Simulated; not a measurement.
Energy profile

The step: C₂H₇BO₂S ([CH3][O][B]([SH])[O][CH3]) + H₂ → C₂H₇BO₂ ([CH3][O][BH][O][CH3]) + H₂S; bonds formed: B1–H8, S2–H7; bonds broken: B1–S2, H7–H8 (atoms numbered as in the saddle structure below).

```xyz
15
angstrom
B 0.2590 -0.3224 -0.2166
S 1.8650 -1.5927 0.3535
O -0.0573 -0.7683 -1.4786
C -0.9449 0.0205 -2.2402
O -0.7037 -0.1210 0.7469
C -0.4100 0.5251 1.9534
H 1.6995 -0.0211 -0.0039
H 1.0466 0.7912 -0.2730
H 1.8091 -1.2851 1.6600
H -1.1006 -0.4815 -3.1953
H -0.5271 1.0168 -2.4312
H -1.9091 0.1341 -1.7356
H 0.0564 -0.1625 2.6696
H 0.2604 1.3815 1.8027
H -1.3432 0.8854 2.3882
```

Electronic energies by CCSD(T) at an estimated basis limit (MP2 extrapolated from triple and quadruple zeta, plus CCSD(T) − MP2 in triple zeta), on PBE0-D4/def2-TZVP structures; C₂H₉BO₂S, closed shell; no counterpoise correction. Basis: def2-TZVPP and def2-QZVPP; cores frozen in the correlated methods. Extrapolation: Hartree–Fock as exp(−7.88 √X), correlation as X^−2.97.

Give the profile in kJ/mol, counted from the separated reactants. (To be estimated.)

The calculation gives:
```tsv
point	kJ/mol
separated: C₂H₇BO₂S (linked as [CH3][O][B]([SH])[O][CH3]; B1, S2, O3, C4, O5, C6, H9, H10, H11, H12, H13, H14, H15; singlet) + H₂ (H7, H8; singlet)	0.0
start structure	-3.4
saddle	202.8
end structure	25.4
separated: C₂H₇BO₂ (linked as [CH3][O][BH][O][CH3]; B1, O3, C4, O5, C6, H8, H10, H11, H12, H13, H14, H15; singlet) + H₂S (S2, H7, H9; singlet)	39.3
```

T1 diagnostic: at most 0.013.

For scale, one of the runs: CCSD(T)/def2-TZVPP, 323 basis functions, launched by `dft run in.yaml --threads 2 --pin off --events-out ev --progress --plain --max-ram 32768MiB --backend cuda --devices 0, --max-vram 18GiB`. Time: 7.5 s of wall clock on 2 CPU threads and a share of one NVIDIA H100; the host was shared. Peak host memory: 0.85 GiB.
